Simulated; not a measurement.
Reactions of CH4Cl2Si, SMILES `C[SiH](Cl)Cl`.

Isolated molecules relaxed with PBE0-D4/def2-TZVP; ΔE leaves out vibrations. CCSD(T)/CBS is the MP2 limit (def2-TZVPP, def2-QZVPP) plus CCSD(T) − MP2 in def2-TZVPP, frozen cores. This one scheme is used for every species. DFT in def2-TZVPP. Open shells (•) are unrestricted, without spin–orbit coupling. For Ga outer-core shells are correlated without core-valence functions, which leaves a few kJ/mol of doubt a bond. Scalar relativity is left out up to krypton. One conformer a species, not always the lowest. Close contacts that the SMILES don't draw, and that count in the energies: Cl···B 2.25 Å in `B[SiH2][SiH](C)Cl`.

| reaction | PBE-D4 (eV) | CCSD/CBS(def2) (eV) | HF/CBS(def2) (eV) | B2PLYP (eV) | CCSD(T)/CBS(def2) (eV) |
| --- | --- | --- | --- | --- | --- |
| `C[SiH](Cl)Cl` + `O[Si](O)(Cl)N[SiH2]Cl` → `O[Si](O)(Cl)[SiH](Cl)Cl` + `CN[SiH2]Cl` | 1.62 | 1.92 | 1.97 | 1.86 | 1.91 |
| `C[SiH](Cl)Cl` + `C=N` → `C=N[SiH](C)Cl` + HCl | 0.50 | 0.51 | 0.52 | 0.49 | 0.50 |
| `C[SiH](Cl)Cl` + `[NH2][AlH2]` → `C[SiH](Cl)[NH][AlH2]` + HCl | 0.38 | 0.32 | 0.35 | 0.35 | 0.31 |
| `C[SiH](Cl)Cl` + `OC(F)(F)F` → `FC(F)(F)O[SiH](Cl)Cl` + CH₄ | -0.77 | -0.88 | -0.96 | -0.89 | -0.88 |
| `C[SiH](Cl)Cl` + `[OH]`• → `[CH2][SiH](Cl)Cl`• + H₂O | -0.75 | -0.70 | -0.23 | -0.66 | -0.72 |
| `C[SiH](Cl)Cl` + `O[SiH2]F` → `O[SiH](F)[SiH](Cl)Cl` + CH₄ | 0.02 | 0.24 | 0.36 | 0.23 | 0.22 |
| `C[SiH](Cl)Cl` + CH₃OH → `CO[SiH](Cl)Cl` + CH₄ | -1.05 | -1.14 | -1.24 | -1.17 | -1.14 |
| `C[SiH](Cl)Cl` + `BB(C)[SiH2]F` → `F[SiH2][SiH](Cl)Cl` + `BB(C)C` | 0.17 | 0.14 | 0.09 | 0.16 | 0.15 |
| `C[SiH](Cl)Cl` + `C=[CH][Ga]([Cl])[Cl]` → `C[Si](Cl)(Cl)Cl` + `C=[CH][GaH][Cl]` | 0.20 | 0.26 | 0.38 | 0.27 | 0.24 |
| `C[SiH](Cl)Cl` + `B[SiH2]C(O)F` → `B[SiH2][SiH](C)Cl` + `OC(F)Cl` | 0.85 | 1.38 | 1.83 | 1.31 | 1.26 |

Largest T1 diagnostic: 0.013, for `BB(C)[SiH2]F`.

Wall-clock times of runs on species here (2 to 13 atoms): PBE-D4/def2-TZVPP single point (28 runs), 0.25 to 12 s each on 2 to 4 threads, plus one NVIDIA H100 GPU for 3 of the runs; PBE0-D4/def2-TZVP vibrational analysis (20 runs), 0.8 s to 4.6 min each on 2 to 4 threads. They ran on various AMD EPYC, Arm Neoverse and Intel Xeon processors (where recorded). Some hosts and some GPUs were shared with other jobs. The program was a development build.
